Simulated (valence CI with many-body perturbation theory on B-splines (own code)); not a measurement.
## At79+: key properties

Method: relativistic CI+MBPT: four valence electrons over a frozen Dirac-Fock core [He], radial functions for each j: 9 s, 9 p, 8 d, 6 f, 3 g, 1 h, with the one-electron correlation potential Σ1, the two-electron term Σ2, the three-electron term Σ3, Breit, model QED; selected CI, second order for the rest, scaled by the run's own slope (own B-spline code, finite nucleus).

No measured spectrum was set against this ion. As an estimate, large intervals hold to a few tenths of a per cent, small ones and those within an open d or f shell to about a per cent.

Levels are named by their leading jj configuration (3d3/2^4 stands for four electrons in 3d with j = 3/2), which in mixed levels can hold well under half, so a name can repeat and another be missing.

Rates and lifetimes use the calculated energies. Strong lines usually hold to 10 to 20 %, long lifetimes can be off by a factor of two.

(1) What is the ground level?

(2) Name the longest-lived excited levels whose lifetime is computed, and their main decay.

(3) Among levels below 16169 eV, which E1 lines absorb most strongly from the ground level?

(4) What is the ionisation energy?

(5) Where does the other parity begin?

Answers

(1) (2s^2 2p1/2^2) J=0, composition 68 % 2s²2p² ³P + 32 % 2s²2p² ¹S.

(2) (2s^2 2p1/2 2p3/2) J=2 at 2731 eV lives 868 ps, mostly by E2 to (2s^2 2p1/2^2) J=0; (2s 2p1/2^2 2p3/2) J=2 at 3097 eV lives 20.6 ps, mostly by E1 to (2s^2 2p1/2 2p3/2) J=1; (2s^2 2p1/2 2p3/2) J=1 at 2713 eV lives 8.47 ps, mostly by M1 to (2s^2 2p1/2^2) J=0.

(3) to (2s^2 2p1/2 3d3/2) J=1 at 0.07960 nm, f = 1.03; to (2s 2p1/2^2 2p3/2) J=1 at 0.3871 nm, f = 0.345; to (2s 2p1/2^2 3p1/2) J=1 at 0.08262 nm, f = 0.298.

(4) 25580 eV; NIST lists 25580 ± 140 eV (theoretical).

(5) At (2s 2p1/2^2 2p3/2) J=2, 3097 eV.

The run behind this needed 19 s of wall time on one thread of Arm Neoverse V1. The host was shared with other jobs.
